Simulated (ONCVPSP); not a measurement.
# Pseudopotential generation for tellurium (Te): ONCV, PBEsol, scalar-relativistic.

ONCVPSP 4.0.1 was run on this input:

```
# ATOM AND REFERENCE CONFIGURATION
# atsym  z   nc   nv     iexc    psfile
  Te 52.00    9    2  -116133      upf
#
#   n    l    f
    1    0    2.00
    2    0    2.00
    2    1    6.00
    3    0    2.00
    3    1    6.00
    3    2   10.00
    4    0    2.00
    4    1    6.00
    4    2   10.00
    5    0    2.00
    5    1    3.00
#
# PSEUDOPOTENTIAL AND OPTIMIZATION
# lmax
    2
#
#   l,   rc,      ep,       ncon, nbas, qcut
    0    1.80    0.00    3    7    3.20
    1    2.20    0.00    4    8    4.10
    2    2.20    0.13    4    8    3.90
#
# LOCAL POTENTIAL
# lloc, lpopt,  rc(5),   dvloc0
    4    5    1.30    0.00
#
# VANDERBILT-KLEINMAN-BYLANDER PROJECTORs
# l, nproj, debl
    0    2    1.80
    1    2    1.00
    2    2    0.50
#
# MODEL CORE CHARGE
# icmod, fcfact, rcfact
    0    0.00    0.00
#
# LOG DERIVATIVE ANALYSIS
# epsh1, epsh2, depsh
   -2.00    5.00    0.02
#
# OUTPUT GRID
# rlmax, drl
    6.00    0.01
#
# TEST CONFIGURATIONS
# ncnf
    4
# nvcnf
#   n    l    f
    2
    5    0    2.00
    5    1    4.00
#
    2
    5    0    2.00
    5    1    2.00
#
    2
    5    0    2.00
    5    1    1.00
#
    2
    5    0    2.00
    5    1    3.50
#
```

Command:

```bash
oncvpsp.x < Te.dat > Te.out
```

The program printed (shortened: citation, most of the input echo, consistency checks and plot data are left out):

```
ONCVPSP  (Optimized Norm-Conservinng Vanderbilt PSeudopotential)
scalar-relativistic version 4.0.1

#   n    l    f        energy (Ha)
    1    0    2.00    -1.1621035E+03
    2    0    2.00    -1.7850160E+02
    2    1    6.00    -1.6029864E+02
    3    0    2.00    -3.5781130E+01
    3    1    6.00    -2.9865023E+01
    3    2   10.00    -2.0914161E+01
    4    0    2.00    -6.3655608E+00
    4    1    6.00    -4.5311129E+00
    4    2   10.00    -1.8604342E+00
    5    0    2.00    -8.6388024E-01
    5    1    3.00    -5.0409765E-01

Reference configufation results
  iterations    26
  all-electron total energy (Ha)   -6.79122691D+03

Begin loop to  construct optimized pseudo wave functions
and semi-local pseudopoentials for all angular momenta

   Wellstate for l =  0  n =  7
     eigenvalue =   0.9361
     asymptotic potential =   1.4361
     half-point radius =  4.7817

Calculating optimized projector #   1

 for l=   0

    Fraction of norm inside rc  0.400419
    Optimizing pswf for qcut=   3.20 a_B^-1,  ecut=   5.12 Ha
    Residual kinetic energy error=  8.76D-03 Ha

    Energy error per electron        Cutoff
         Ha          eV             Ha
         0.01000     0.27211        5.08
         0.00100     0.02721       24.75
         0.00010     0.00272       48.44
         0.00001     0.00027       99.14

Calculating optimized projector #   2

 for l=   0

    Fraction of norm inside rc  0.081841
    Optimizing pswf for qcut=   3.20 a_B^-1,  ecut=   5.12 Ha
    Residual kinetic energy error=  1.38D-02 Ha

    Energy error per electron        Cutoff
         Ha          eV             Ha
         0.01000     0.27211        5.44
         0.00100     0.02721       13.56
         0.00010     0.00272       43.04
         0.00001     0.00027       86.39

   Wellstate for l =  1  n =  6
     eigenvalue =   0.4959
     asymptotic potential =   0.9959
     half-point radius =  3.9135

Calculating optimized projector #   1

 for l=   1

    Fraction of norm inside rc  0.418172
    Optimizing pswf for qcut=   4.09 a_B^-1,  ecut=   8.37 Ha
    Residual kinetic energy error=  2.98D-04 Ha

    Energy error per electron        Cutoff
         Ha          eV             Ha
         0.01000     0.27211        3.58
         0.00100     0.02721        7.04
         0.00010     0.00272       14.52
         0.00001     0.00027       39.27

Calculating optimized projector #   2

 for l=   1

    Fraction of norm inside rc  0.205285
    Optimizing pswf for qcut=   4.09 a_B^-1,  ecut=   8.37 Ha
    Residual kinetic energy error=  5.43D-04 Ha

    Energy error per electron        Cutoff
         Ha          eV             Ha
         0.01000     0.27211        5.05
         0.00100     0.02721        7.71
         0.00010     0.00272       16.43
         0.00001     0.00027       51.60

   Wellstate for l =  2  n =  6
     eigenvalue =   0.1300
     asymptotic potential =   0.6300
     half-point radius =  9.9781

   Wellstate for l =  2  n =  6
     eigenvalue =   0.6300
     asymptotic potential =   1.1300
     half-point radius =  5.0129

Calculating optimized projector #   1

 for l=   2

    Fraction of norm inside rc  0.071109
    Optimizing pswf for qcut=   3.90 a_B^-1,  ecut=   7.61 Ha
    Residual kinetic energy error=  4.45D-04 Ha

    Energy error per electron        Cutoff
         Ha          eV             Ha
         0.01000     0.27211        1.90
         0.00100     0.02721        3.56
         0.00010     0.00272       38.56
         0.00001     0.00027       49.58

Calculating optimized projector #   2

 for l=   2

    Fraction of norm inside rc  0.166562
    Optimizing pswf for qcut=   3.90 a_B^-1,  ecut=   7.61 Ha
    Residual kinetic energy error=  1.08D-02 Ha

    Energy error per electron        Cutoff
         Ha          eV             Ha
         0.01000     0.27211        8.12
         0.00100     0.02721       25.20
         0.00010     0.00272       59.46
         0.00001     0.00027       68.19

Construct Vanderbilt / Kleinmman-Bylander projectors

B matrix Hermiticity error, ll=   0
   1   2   -1.2349E-04

  Orthonormal projector coefficients  9.7889E+00  1.3657E+00

B matrix Hermiticity error, ll=   1
   1   2    7.0153E-05

  Orthonormal projector coefficients  6.0347E+00  5.6522E-01

B matrix Hermiticity error, ll=   2
   1   2   -1.4575E-05

  Orthonormal projector coefficients  1.5590E+02  1.8946E+00

Pseudoatom total energy   -7.716299

Diagnostic tests using Vanderbilt-Kleinman-Bylander pseudopotentials
  1 or more projectors used as specified by nproj input data

   l    rcore       rmatch      e in        delta e   norm test  slope test

   0   1.8066229   1.8614759  -0.8638802   0.0000841   1.0000860   1.0012699
   0   1.8066229   1.8614759   0.9361198   0.0001767   1.0002878   1.0002878

   1   2.2009029   2.2677271  -0.5040976  -0.0000010   1.0000336   1.0000523
   1   2.2009029   2.2677271   0.4959024   0.0000003   1.0001928   1.0001928

   2   2.2009029   2.2677271   0.1300000   0.0000081   1.0001070   1.0001070
   2   2.2009029   2.2677271   0.6300000   0.0000112   1.0001426   1.0001426

 Testing for bound ghosts
   n   l    E NL Schr. Eq   E Basis Diag.   E Cutoff

       0                       -1.942279     57.21  WARNING - GHOST(-)
   1   0       -0.863796       -0.862459     57.21

   2   1       -0.504099       -0.502747     62.19

   3   2       -0.135504       -0.095933     70.61

 Testing for highly-localized positive-energy ghosts
       l    <radius>/rc     E Basis Diag.   E Cutoff

       1        0.422333        1.585829     62.19  WARNING - GHOST(+)

       2        0.740107        1.813784     70.61  WARNING - GHOST(+)

       2        0.739648       42.382308     70.61  WARNING - GHOST(+)

       2        0.728743      183.632034     70.61  WARNING - GHOST(+)

Test configuration 0

   n   l     f        eae           eps        diff
   1   0  2.0000-1162.10345544
   2   0  2.0000 -178.50159570
   2   1  6.0000 -160.29864347
   3   0  2.0000  -35.78112961
   3   1  6.0000  -29.86502261
   3   2 10.0000  -20.91416121
   4   0  2.0000   -6.36556080
   4   1  6.0000   -4.53111289
   4   2 10.0000   -1.86043417
   5   0  2.0000   -0.86388024   -0.86379613    8.41D-05
   5   1  3.0000   -0.50409765   -0.50409863   -9.88D-07

    Total energies and differences
      AE_ref= -6.79122691D+03  AE_tst= -6.79122691D+03  dif=  0.00D+00
      PS_ref= -7.71629945D+00  PS_tst= -7.71629945D+00  dif=  1.78D-15
      PSP excitation error= -1.78D-15

Test configuration 1

   n   l     f        eae           eps        diff
   1   0  2.0000-1161.76642909
   2   0  2.0000 -178.16619821
   2   1  6.0000 -159.96304840
   3   0  2.0000  -35.44644154
   3   1  6.0000  -29.53031776
   3   2 10.0000  -20.57946403
   4   0  2.0000   -6.03226061
   4   1  6.0000   -4.19798541
   4   2 10.0000   -1.52832897
   5   0  2.0000   -0.55683055   -0.55658739    2.43D-04
   5   1  4.0000   -0.21931859   -0.21909998    2.19D-04

    Total energies and differences
      AE_ref= -6.79122691D+03  AE_tst= -6.79158533D+03  dif= -3.58D-01
      PS_ref= -7.71629945D+00  PS_tst= -8.07467986D+00  dif= -3.58D-01
      PSP excitation error= -4.45D-05

Test configuration 2

   n   l     f        eae           eps        diff
   1   0  2.0000-1162.49272578
   2   0  2.0000 -178.88773665
   2   1  6.0000 -160.68514800
   3   0  2.0000  -36.16585717
   3   1  6.0000  -30.24977975
   3   2 10.0000  -21.29891717
   4   0  2.0000   -6.74737322
   4   1  6.0000   -4.91252583
   4   2 10.0000   -2.23979737
   5   0  2.0000   -1.20542703   -1.20567951   -2.52D-04
   5   1  2.0000   -0.82163710   -0.82214453   -5.07D-04

    Total energies and differences
      AE_ref= -6.79122691D+03  AE_tst= -6.79056655D+03  dif=  6.60D-01
      PS_ref= -7.71629945D+00  PS_tst= -7.05552932D+00  dif=  6.61D-01
      PSP excitation error= -4.13D-04

Test configuration 3

   n   l     f        eae           eps        diff
   1   0  2.0000-1162.92594239
   2   0  2.0000 -179.31613391
   2   1  6.0000 -161.11409459
   3   0  2.0000  -36.59202126
   3   1  6.0000  -30.67598767
   3   2 10.0000  -21.72513572
   4   0  2.0000   -7.16884052
   4   1  6.0000   -5.33331845
   4   2 10.0000   -2.65736727
   5   0  2.0000   -1.57266683   -1.57295732   -2.90D-04
   5   1  1.0000   -1.16369670   -1.16456122   -8.65D-04

    Total energies and differences
      AE_ref= -6.79122691D+03  AE_tst= -6.78957591D+03  dif=  1.65D+00
      PS_ref= -7.71629945D+00  PS_tst= -6.06389216D+00  dif=  1.65D+00
      PSP excitation error= -1.41D-03

Test configuration 4

   n   l     f        eae           eps        diff
   1   0  2.0000-1161.92766221
   2   0  2.0000 -178.32679094
   2   1  6.0000 -160.12372053
   3   0  2.0000  -35.60675939
   3   1  6.0000  -29.69064249
   3   2 10.0000  -20.73978451
   4   0  2.0000   -6.19205654
   4   1  6.0000   -4.35772000
   4   2 10.0000   -1.68767067
   5   0  2.0000   -0.70528772   -0.70508910    1.99D-04
   5   1  3.5000   -0.35692940   -0.35677670    1.53D-04

    Total energies and differences
      AE_ref= -6.79122691D+03  AE_tst= -6.79144174D+03  dif= -2.15D-01
      PS_ref= -7.71629945D+00  PS_tst= -7.93115071D+00  dif= -2.15D-01
      PSP excitation error=  1.45D-05
```

Note: ghosts flagged at negative energy: s at -52.9 eV; GHOST(+) flagged for p at 43.2 eV, d at 49.4 eV. A true bound ghost makes a file unfit for plane-wave use.

The run took about 4.2 s on one core of a shared server CPU.
